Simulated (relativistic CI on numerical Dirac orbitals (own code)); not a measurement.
Radial Dirac CI calculation of Mc3+.

Command:

```sh
python run_levels.py task.json out
```

Input:

```
atom Mc  Z=115  charge=3  electrons=112
nucleus A=290  rms_radius_fm=6.1036
hamiltonian dirac-coulomb  breit=on  qed=on  c_scale=1
orbitals kli  potential=per-configuration
slater_scale 0.5
correlation none
mixing on
grid step=0.006 r_max=80.9
scf mixing=0.05 start=green max_iterations=150 tolerance=2e-08 node_fill=0.05
configurations
  [Rn] 5f14 6d10 7s2
  [Rn] 5f14 6d10 7s 7p
  [Rn] 5f14 6d10 7p2
  [Rn] 5f14 6d10 7s 7d
  [Rn] 5f14 6d8 7s2 7p2
end
```

Output:

```
SCF 1: [Rn] 5f14 6d10 7s2
 iter      energy (Ha)   residual   last orbital (Ha)
    1    -50855.014987   3.81e+00     -3.20349
    2    -50869.261091   3.56e+00     -3.03985
    3    -50942.356883   8.16e-01     -1.72744
    4    -50942.111632   7.97e-01     -1.71520
    5    -50946.422115   2.21e-01     -1.79475
    6    -50946.534516   1.30e-01     -1.77080
    7    -50946.566427   3.43e-02     -1.72688
    8    -50946.573095   2.94e-02     -1.72660
    9    -50946.584751   1.18e-02     -1.73905
   10    -50946.582944   2.62e-03     -1.73728
   11    -50946.582571   2.54e-04     -1.73593
   12    -50946.582651   1.98e-04     -1.73564
   13    -50946.582606   5.05e-05     -1.73565
   14    -50946.582598   9.23e-07     -1.73563
   15    -50946.582598   6.40e-07     -1.73563
   16    -50946.582597   2.15e-08     -1.73563
   17    -50946.582597   2.07e-08     -1.73563
   18    -50946.582597   1.58e-08     -1.73563
SCF 2: [Rn] 5f14 6d10 7s 7p
 iter      energy (Ha)   residual   last orbital (Ha)
    1    -50854.955003   3.81e+00     -1.84321
    2    -50869.119570   3.56e+00     -1.74841
    3    -50941.854367   8.18e-01     -1.06426
    4    -50941.571560   7.96e-01     -1.05757
    5    -50945.839940   2.59e-01     -1.08045
    6    -50945.960226   1.37e-01     -1.06952
    7    -50945.966625   9.00e-02     -1.04207
    8    -50946.001581   3.41e-02     -1.04722
    9    -50946.013168   2.45e-03     -1.05198
   10    -50946.013279   2.79e-03     -1.05200
      ... 39 steps not shown
SCF 5: [Rn] 5f14 6d8 7s2 7p2
 iter      energy (Ha)   residual   last orbital (Ha)
    1    -50857.122224   3.79e+00     -1.84321
    2    -50870.726126   3.54e+00     -1.75589
    3    -50941.200862   8.28e-01     -1.11171
    4    -50940.495753   7.69e-01     -1.09300
    5    -50944.891630   1.85e-01     -1.15319
    6    -50944.932940   1.24e-01     -1.14619
    7    -50944.956091   4.93e-02     -1.12288
    8    -50944.964680   3.18e-02     -1.12494
    9    -50944.976310   5.78e-03     -1.13138
   10    -50944.975601   2.47e-03     -1.13087
   11    -50944.975255   2.53e-05     -1.13007
   12    -50944.975243   2.16e-05     -1.13007
   13    -50944.975251   8.60e-07     -1.13008
   14    -50944.975251   3.39e-07     -1.13008
   15    -50944.975251   5.29e-07     -1.13008
   16    -50944.975251   7.58e-09     -1.13008
orbital energies (Ha): 5f5/2 -5.3087  5f7/2 -5.0214  6s -7.5068  6p1/2 -5.9407  6p3/2 -3.8484  6d3/2 -2.0099  6d5/2 -1.8255  7s -1.7356
configuration averages (Ha): Dirac-Coulomb, Breit, QED
  6d10 7s2                    -50946.582597   88.825201   62.662759
  6d10 7s 7p                  -50946.012920   88.824650   62.659868
  6d10 7p2                    -50945.365064   88.824083   62.656868
  6d10 7s 7d                  -50945.527914   88.822863   62.659448
  6d8 7s2 7p2                 -50944.975251   88.828957   62.665446
levels: no., configuration, term, J, E (cm-1), weight
   1 6d10 7s2               1S   0                0.0  0.99
   2 6d10 7s 7p             3P*  0            77123.9  1.00
   3 6d10 7s 7p             3P*  1            83458.5  0.76
   4 6d10 7s 7p             3P*  2           144162.1  1.00
   5 6d10 7s 7p             1P*  1           153004.6  0.76
   6 6d10 7p2               3P   0           181404.5  0.69
   7 6d10 7s 7d             3D   1           228703.1  1.00
   8 6d10 7s 7d             3D   2           228843.6  0.48
   9 6d8 7s2 7p2            3F   4           228859.7  0.36
  10 6d10 7s 7d             3D   2           231465.9  0.50
  11 6d10 7s 7d             3D   3           232929.7  1.00
  12 6d8 7s2 7p2            3P   2           233299.1  0.22
  13 6d10 7p2               3P   1           241197.9  0.99
  14 6d8 7s2 7p2            3P   0           244104.4  0.59
lowest total energy -50795.100726 Ha
end: converged
```

Against the reference input this run has: SCF mixing 0.05, Slater scale 0.5, grid step 0.006. The reference run ends at -50795.117077 Ha with Breit and QED terms.

With so few configurations and no correlation, terms lie too far apart (by 10 to 50 % or more near neutrality), their order can be wrong, and levels of other configurations are missing.
